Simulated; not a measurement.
Reactions of `CC(F)([SiH3])Cl`.

Program: an electronic-structure code. Geometries: PBE0-D4/def2-TZVP. ΔE: electronic, gas phase. CCSD(T)/CBS adds triple-zeta CCSD(T) − MP2 to the extrapolated MP2 energy (def2 sets, frozen cores). This one scheme is used for every species. DFT in def2-TZVPP. B3LYP here is the variant with VWN-RPA as its local correlation; programs differ in this. Triplets are unrestricted, without spin–orbit coupling. For Br outer-core shells are correlated without core-valence functions, which leaves a few kJ/mol of doubt a bond. Scalar relativity is left out up to krypton. Each species was taken in one conformer, which may not be the lowest.

```
                                                                            reaction  CCSD(T)/CBS(def2) (kJ/mol)
                       `CC(F)([SiH3])Cl` + `[SiH3]CS` → `[SiH3]CS[SiH3]` + `CC(F)Cl`                         -76
                                    `CC(F)([SiH3])Cl` + H–F → `CC(F)(F)[SiH3]` + HCl                           5
                         `CC(F)([SiH3])Cl` + `CCB(O)S` → `CCB(S)O[SiH3]` + `CC(F)Cl`                           ?
`CC(F)([SiH3])Cl` + `C1C[C@@H]2C[C@@H]2C1` → `C[C@@]12CCC[C@@H]1C2` + `FC([SiH3])Cl`                          11
                                   `CC(F)([SiH3])Cl` + HBr → `CC(F)([SiH3])Br` + HCl                           ?
                                            `CC(F)([SiH3])Cl` → `CC(F)Cl` + `[SiH2]`                         213
                              `CC(F)([SiH3])Cl` → `FC([SiH3])Cl` + `[CH2]` (triplet)                         459
                                    `CC(F)([SiH3])Cl` + CH₃OH → `COC(C)(F)Cl` + SiH₄                           ?
                                       `CC(F)([SiH3])Cl` + H₂ → `CC([SiH3])Cl` + H–F                        -102
              `CC(F)([SiH3])Cl` + `[SH][AlH][SH]` → `[SiH3][S][AlH][SH]` + `CC(F)Cl`                         -85
```

**Question.** Fill in the missing values. (Best estimate.)

**Answer.** Computed: `CC(F)([SiH3])Cl` + `CCB(O)S` → `CCB(S)O[SiH3]` + `CC(F)Cl`: -109.0 kJ/mol; `CC(F)([SiH3])Cl` + HBr → `CC(F)([SiH3])Br` + HCl: -7.1 kJ/mol; `CC(F)([SiH3])Cl` + CH₃OH → `COC(C)(F)Cl` + SiH₄: +11.8 kJ/mol.

Largest T1 diagnostic: 0.014, for `[SiH2]`.

Wall times of runs on species here (2 to 19 atoms): PBE0-D4/def2-TZVPP single point (23 runs), 0.05 to 17 s each on 2 to 4 threads, plus one NVIDIA H100 GPU for 3 of the runs; CCSD(T)/def2-TZVPP single point (23 runs), 0.1 s to 7.7 min each on 2 to 4 threads, plus one NVIDIA H100 GPU for 4 of the runs; PBE0-D4/def2-TZVP relaxation (23 runs), 0.15 to 70 s each on 2 to 4 threads, plus one NVIDIA H100 GPU for 4 of the runs; PBE0-D4/def2-TZVP vibrational analysis (20 runs), 0.15 s to 8.4 min each on 2 to 4 threads, plus one NVIDIA H100 GPU for one of the runs. They ran on various AMD EPYC, Arm Neoverse and Intel Xeon processors (where recorded). Some hosts and some GPUs were shared, so the times are rough. The program was a development build.
